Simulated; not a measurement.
Two isomers of C2H3BClFS: A = `F/C=C(\Cl)BS`, B = `C=C(F)B(S)Cl`.

Program: an electronic-structure code. Geometries: PBE0-D4/def2-TZVP. ΔE: electronic, gas phase. CCSD(T)/CBS is the MP2 limit (def2-TZVPP, def2-QZVPP) plus CCSD(T) − MP2 in def2-TZVPP, frozen cores. DFT in def2-TZVPP. B3LYP here is the variant with VWN-RPA as its local correlation; programs differ in this. Each species was taken in one conformer, which may not be the lowest.

Question: Which is lower in electronic energy at CCSD(T)/CBS, and by how much? (An estimate is asked.)

Answer: The calculation gave: B, by 124.5 kJ/mol.

Question: Give E(B) − E(A) in kJ/mol with HF/def2-TZVPP, ωB97M-V, CCSD/def2-TZVPP, PBE0-D4, B2PLYP, r2SCAN-D4, B3LYP. (Estimate.)

Answer: the program gave: HF/def2-TZVPP -127.2, ωB97M-V -124.2, CCSD/def2-TZVPP -125.8, PBE0-D4 -120.1, B2PLYP -122.2, r2SCAN-D4 -122.1, B3LYP -119.9. None reverses the order clearly.

Largest T1 diagnostic: 0.014.

From PBE to PBE0 (25 % exact exchange), in def2-TZVPP and without D4, E(B) − E(A) moves by −4.3 kJ/mol.

Wall times of runs on species here (9 atoms): PBE0-D4/def2-TZVPP single point (2 runs), 3.6 to 6 s each; CCSD(T)/def2-TZVPP single point (2 runs), 3.1 to 4.8 min each. They ran on 4 threads of Arm Neoverse N1 or Arm Neoverse V1. The hosts were shared, and the program was a development build.
